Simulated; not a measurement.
Reactions of CH6Cl2Si2, SMILES `Cl[SiH2]C[SiH2]Cl`.

Gas-phase electronic energies from the program, PBE0-D4/def2-TZVP geometries. CCSD(T)/CBS adds triple-zeta CCSD(T) − MP2 to the extrapolated MP2 energy (def2 sets, frozen cores). This one scheme is used for every species. Functionals use def2-TZVPP. B3LYP here is the variant with VWN-RPA as its local correlation; programs differ in this. Elements past krypton have def2 core potentials. For Ge, Se, Sn outer-core shells are correlated without core-valence functions, which leaves a few kJ/mol of doubt a bond. Scalar relativity is left out up to krypton. One conformer a species, not always the lowest.

| reaction | ωB97M-V (kJ/mol) | B3LYP-D4 (kJ/mol) | ωB97X-V (kJ/mol) |
| --- | --- | --- | --- |
| `Cl[SiH2]C[SiH2]Cl` + `CBN` → `NBC[SiH2]Cl` + `C[SiH2]Cl` | -10 | -9 | -9 |
| `Cl[SiH2]C[SiH2]Cl` + `F[CH2][GeH]1[CH2][O]1` → `Cl[SiH2][GeH]1[CH2][O]1` + `FCC[SiH2]Cl` | -1 | -8 | -4 |
| `Cl[SiH2]C[SiH2]Cl` + `S[Si](Cl)(Cl)Cl` → `Cl[SiH2]S[Si](Cl)(Cl)Cl` + `C[SiH2]Cl` | -57 | -62 | -56 |
| `Cl[SiH2]C[SiH2]Cl` + `C[SiH2]O[SiH2]F` → `F[SiH2]O[SiH2]Cl` + `C[SiH2]C[SiH2]Cl` | -3 | -3 | -2 |
| `Cl[SiH2]C[SiH2]Cl` + `C[Se]CO` → `C[Se][SiH2]Cl` + `OCC[SiH2]Cl` | -43 | -43 | -44 |
| `Cl[SiH2]C[SiH2]Cl` + H₂Se → `Cl[SiH2][SeH]` + `C[SiH2]Cl` | -48 | -51 | -49 |
| `Cl[SiH2]C[SiH2]Cl` + `O[SiH2]O` → `O[SiH](O)C[SiH2]Cl` + `[SiH3]Cl` | -16 | -17 | -15 |
| `Cl[SiH2]C[SiH2]Cl` + `C[NH][SnH3]` → `Cl[SiH2][SnH3]` + `CNC[SiH2]Cl` | 57 | 51 | 55 |
| `Cl[SiH2]C[SiH2]Cl` + `[OH][SnH2][OH]` → `[SiH3]C[SiH2]Cl` + `[OH][SnH]([OH])[Cl]` | 2 | -2 | 0 |
| `Cl[SiH2]C[SiH2]Cl` + `N=CO` → `N=C(O)C[SiH2]Cl` + `[SiH3]Cl` | 33 | 31 | 30 |

Question: Give the CCSD(T)/CBS values in the same order. (An estimate is asked.)

Answer: the program gave: -9, -4, -58, -3, -45, -51, -14, 62, -2, 33 kJ/mol.

Largest T1 diagnostic: 0.014, for `[OH][SnH2][OH]`.

Wall-clock times of runs on species here (3 to 14 atoms): PBE0-D4/def2-TZVPP single point (28 runs), 0.56 to 13 s each on 2 to 4 threads, plus one NVIDIA H100 GPU for 4 of the runs; PBE0-D4/def2-TZVP vibrational analysis (19 runs), 4.5 s to 4.7 min each on 2 to 4 threads, plus one NVIDIA H100 GPU for one of the runs. They ran on various AMD EPYC and Arm Neoverse processors (where recorded). Some hosts and some GPUs were shared with other jobs. The program was a development build.
